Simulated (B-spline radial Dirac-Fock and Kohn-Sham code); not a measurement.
# Scattering functions of Ac⁵⁹⁺

System: actinium as Ac⁵⁹⁺, 1s2 2s2 2p6 3s2 3p6 3d10 4s2.

Calculated with a radial B-spline solver, using relativistic Hartree-Fock (Dirac-Fock) wave functions, averaged over the configuration. f₀ is the Fourier transform of the spherical electron density, S the Waller-Hartree incoherent function, and s = sin θ/λ. The electron scattering factor follows from the Mott-Bethe formula f_e = 0.023934 Å⁻¹·(Z − f₀)/s².

```csv
s (Å⁻¹),f₀,S,f_e (Å)
0,30.000,0.000,–
0.05,29.988,0.014,564.962
0.1,29.950,0.057,141.330
0.15,29.888,0.128,62.879
0.2,29.801,0.226,35.422
0.25,29.691,0.351,22.712
0.3,29.556,0.500,15.808
0.35,29.399,0.672,11.645
0.4,29.220,0.865,8.942
0.45,29.018,1.078,7.089
0.5,28.797,1.307,5.764
0.6,28.295,1.810,4.036
0.7,27.722,2.358,2.993
0.8,27.087,2.934,2.315
0.9,26.400,3.527,1.850
1,25.669,4.127,1.516
1.1,24.904,4.727,1.268
1.2,24.113,5.323,1.078
1.4,22.489,6.495,0.812
1.6,20.854,7.641,0.637
1.8,19.253,8.763,0.515
2,17.718,9.858,0.427
2.5,14.281,12.410,0.286
3,11.493,14.613,0.206
3.5,9.342,16.500,0.156
4,7.761,18.146,0.122
5,5.882,20.829,0.080
6,4.940,22.815,0.056
```

f₀ starts at the number of electrons, 30, and has fallen to half at s ≈ 2.40 Å⁻¹. The sum of ⟨r²⟩ over the electrons is 0.6780 bohr². For an ion f_e diverges as s goes to zero, because of the net charge.
